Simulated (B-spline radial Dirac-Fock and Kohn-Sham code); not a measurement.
# Core and valence levels of U⁺

System: uranium as U⁺ in the configuration [Rn] 5f2 7s2 7p1 (an excited configuration); nuclear rms radius 5.8571 fm (A = 238).

Model: ΔSCF Dirac-Fock with Breit, self-energy and vacuum polarisation, finite nucleus, configuration average. Program: a radial finite-basis atomic code. No correlation. Energies are counted from the vacuum level.

All terms are in eV, carry their sign (relaxation lowers the binding energy) and add up to the binding energy; ⟨r⟩ is the mean radius of the orbital in the initial state.

```
  subshell  −ε (Koopmans)  relaxation    Gaunt  retardation      QED  binding energy  ⟨r⟩ (bohr)
    K (1s)       116455.1     -104.69  -531.12        51.32  -256.08        115614.5       0.014
   L1 (2s)        21951.6      -62.67   -64.41         4.98   -42.32         21787.2       0.057
L2 (2p1/2)        21141.6      -68.51  -108.78        10.41    -3.26         20971.5       0.046
L3 (2p3/2)        17310.2      -62.43   -68.95        16.41    -5.47         17189.8       0.056
   M1 (3s)         5637.8      -35.45   -12.63         0.96    -9.94          5580.7       0.147
M2 (3p1/2)         5270.3      -37.06   -21.44         1.67    -1.04          5212.4       0.138
M3 (3p3/2)         4378.4      -33.71   -13.09         3.30    -1.45          4333.4       0.157
M4 (3d3/2)         3798.6      -37.43    -9.51         0.92     0.72          3753.3       0.135
M5 (3d5/2)         3619.0      -36.33    -6.63         1.01     0.27          3577.4       0.141
   N1 (4s)         1494.0      -16.45    -2.81         0.21    -2.61          1472.3       0.320
N2 (4p1/2)         1327.2      -16.61    -4.92         0.36    -0.20          1305.8       0.318
N3 (4p3/2)         1091.7      -14.87    -2.67         0.77    -0.31          1074.6       0.353
N4 (4d3/2)          824.8      -15.15    -1.47         0.11     0.23           808.5       0.351
N5 (4d5/2)          781.2      -14.63    -0.78         0.14     0.12           766.0       0.361
N6 (4f5/2)          429.4      -15.42     0.19        -0.11     0.21           414.3       0.351
N7 (4f7/2)          418.2      -15.15     0.49        -0.10     0.17           403.6       0.357
   O1 (5s)          358.4       -6.72    -0.54         0.03    -0.62           350.6       0.671
O2 (5p1/2)          291.1       -6.48    -0.97         0.06    -0.01           283.7       0.699
O3 (5p3/2)          235.6       -5.69    -0.44         0.16    -0.04           229.6       0.773
O4 (5d3/2)          133.4       -5.03    -0.10         0.00     0.08           128.3       0.867
O5 (5d5/2)          124.9       -4.80     0.02         0.00     0.06           120.2       0.894
 O6,7 (5f)          23.34       -2.68     0.15        -0.03     0.04           20.82       1.345
   P1 (6s)          72.00       -1.95    -0.08         0.00    -0.12           69.85       1.468
P2 (6p1/2)          49.50       -1.83    -0.15         0.00     0.01           47.54       1.616
P3 (6p3/2)          39.03       -1.47    -0.05         0.02     0.01           37.55       1.822
   Q1 (7s)          13.65       -0.25    -0.01         0.00    -0.02           13.37       3.606
 Q2,3 (7p)           9.16       -0.11    -0.01         0.00     0.00            9.05       4.748
```

For the deepest level, K (1s), the Breit terms make up -0.415 % of the binding energy, QED -0.221 % and orbital relaxation -0.091 %.

Values without a named source are computed, but for edge energies of neutral atoms, which are taken from tables.
